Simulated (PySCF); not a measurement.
Someone meant to run CCSD/STO-3G run with PySCF on H$_{3}$Si$_{2}$, charge +1, singlet, at a GFN2-xTB geometry (a state made from the parent by changing its charge).

The PySCF input:
```python
from pyscf import gto, scf, cc

mol = gto.Mole()
mol.atom = '''
Si
Si 1 2.308417
H  1 1.497145 2 100.544499
H  2 1.482704 1 151.433716 3 -3.108808
H  2 1.471482 4 99.916763 1 -179.755407
'''
mol.basis = 'sto-3g'
mol.spin = 0
mol.verbose = 5
mol.build()

mf = scf.RHF(mol)
mf.kernel()

mycc = cc.CCSD(mf)
mycc.kernel()
print('E(CCSD) = %.10f' % mycc.e_tot)
mf.analyze()
```

It wrote (shortened):

```
Traceback (most recent call last):
  File "input.py", line 14, in <module>
  File "site-packages/pyscf/gto/mole.py", line 2604, in build
  File "site-packages/pyscf/gto/mole.py", line 2392, in nelec
RuntimeError: Electron number 31 and spin 0 are not consistent
Note mol.spin = 2S = Nalpha - Nbeta, not 2S+1
```

**Question.** Find the mistake and give the fix.

**Answer.** The charge was left out. The program stops before any SCF cycle: `RuntimeError: Electron number 31 and spin 0 are not consistent`. Mend: charge=1.
```diff
 mol.basis = 'sto-3g'
+mol.charge = 1
 mol.spin = 0
```
The mended run converges to -572.76258 Eh.
